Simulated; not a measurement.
A barrier at the coupled-cluster level

Start structure (C$_{2}$H$_{6}$BClO, closed shell), relaxed at PBE0-D4/def2-TZVP:

```
11
angstrom
B -0.2486 -0.3893 -0.9103
Cl -0.6872 -0.9899 -2.5229
O -0.1236 0.9451 -0.8238
C 0.2185 1.6041 0.3807
H 1.2034 1.2912 0.7362
C -0.0512 -1.4215 0.2469
H 0.2416 2.6727 0.1703
H -0.5220 1.4121 1.1610
H -0.9763 -1.9855 0.3997
H 0.7035 -2.1600 -0.0381
H 0.2418 -0.9791 1.2003
```

The step: C₂H₆BClO ([CH3][O][B]([CH3])[Cl]) → C₂H₅BO ([CH3][B]1[CH2][O]1) + HCl; bonds formed: B1–C4, Cl2–H5; bonds broken: B1–Cl2, C4–H5. Computed with an electronic-structure code (basis: def2-TZVPP and def2-QZVPP); correlated methods freeze the cores. Extrapolation: Hartree–Fock as exp(−7.88 √X), correlation as X^−2.97. Energies below are by CCSD(T) at an estimated basis limit (MP2 extrapolated from triple and quadruple zeta, plus CCSD(T) − MP2 in triple zeta).

What are the electronic barrier and the energy of the step, from the start structure to the end structure? (To be estimated.)

Computed: Barrier 313.4 kJ/mol; step energy 231.4 kJ/mol (uphill); reverse barrier, their difference, 82.0 kJ/mol. Barrier and step energy count from the start structure, the reverse barrier from the end structure.

The saddle point: One imaginary mode of 892i cm⁻¹.
| pair | start (Å) | saddle (Å) | end (Å) |
| --- | --- | --- | --- |
| B1–C4 | 2.42 | 1.61 | 1.53 |
| Cl2–H5 | 4.40 | 1.51 | 1.30 |
| B1–Cl2 | 1.78 | 2.35 | 3.60 |
| C4–H5 | 1.09 | 1.55 | 2.19 |

Zero-point energy (harmonic, PBE0-D4): ZPE is 222.9 kJ/mol at the start and 206.4 kJ/mol at the saddle, so the barrier goes from 313.4 to 296.9 kJ/mol.

No T1 diagnostic of these runs exceeds 0.014.

Labels in which every atom is bracketed show which atoms are joined, not bond orders.

For scale, one of the runs: CCSD(T)/def2-TZVPP, 250 basis functions, launched by `dft run in.yaml --threads 4 --pin off --events-out ev --progress --plain --max-ram 9574MiB`. Hardware: 4 CPU threads of an Intel Xeon, shared host. Wall time 3.3 min; peak host memory 5.5 GiB.
